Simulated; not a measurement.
Species: At38+. Configuration: [Kr] 4d10 4f1. Method: non-relativistic Kohn-Sham, LDA (Slater exchange, Perdew-Wang correlation), spin-unpolarised, spherical densities, point nucleus; relativity is left out, which matters for an element this heavy; computed with a radial shooting solver on a logarithmic mesh with Libxc functionals.

Radial electron density D(r) = 4 pi r^2 rho(r):

| r (bohr) | D(r) (e/bohr) |
|---|---|
| 0.001759 | 12.72 |
| 0.001983 | 15.57 |
| 0.002236 | 18.96 |
| 0.002521 | 22.97 |
| 0.002842 | 27.65 |
| 0.003205 | 33.06 |
| 0.003613 | 39.22 |
| 0.004074 | 46.12 |
| 0.004593 | 53.71 |
| 0.005179 | 61.87 |
| 0.005886 | 70.97 |
| 0.006637 | 79.58 |
| 0.007483 | 87.89 |
| 0.008437 | 95.45 |
| 0.009513 | 101.8 |
| 0.01073 | 106.5 |
| 0.01209 | 109.2 |
| 0.01363 | 109.9 |
| 0.01537 | 108.6 |
| 0.01733 | 106.1 |
| 0.01954 | 103.3 |
| 0.02204 | 101.6 |
| 0.02484 | 102.1 |
| 0.02824 | 106.6 |
| 0.03184 | 114.7 |
| 0.0359 | 125.9 |
| 0.04047 | 138.2 |
| 0.04563 | 149.0 |
| 0.05145 | 155.5 |
| 0.05801 | 155.9 |
| 0.06541 | 150.5 |
| 0.07375 | 142.0 |
| 0.08315 | 134.4 |
| 0.09375 | 131.6 |
| 0.1057 | 134.7 |
| 0.1192 | 140.9 |
| 0.1355 | 143.8 |
| 0.1527 | 136.9 |
| 0.1722 | 119.2 |
| 0.1942 | 95.55 |
| 0.2189 | 75.15 |
| 0.2468 | 65.37 |
| 0.2783 | 66.72 |
| 0.3138 | 72.42 |
| 0.3538 | 73.36 |
| 0.3989 | 64.57 |
| 0.4497 | 47.91 |
| 0.5071 | 29.50 |
| 0.5763 | 14.09 |
| 0.6498 | 5.633 |
| 0.7326 | 1.776 |
| 0.826 | 0.4317 |
| 0.9314 | 0.07875 |
| 1.05 | 0.01046 |
| 1.184 | 0.0009782 |

D(r) has 4 maxima, at r = 0.0133, 0.0549, 0.133, 0.337 bohr, and minima at 0.0229, 0.0930, 0.257 bohr, inside which lie 1.93, 11.58, 29.42 electrons.

Time and hardware: the run behind this took 0.1 s on one thread (processor not recorded).
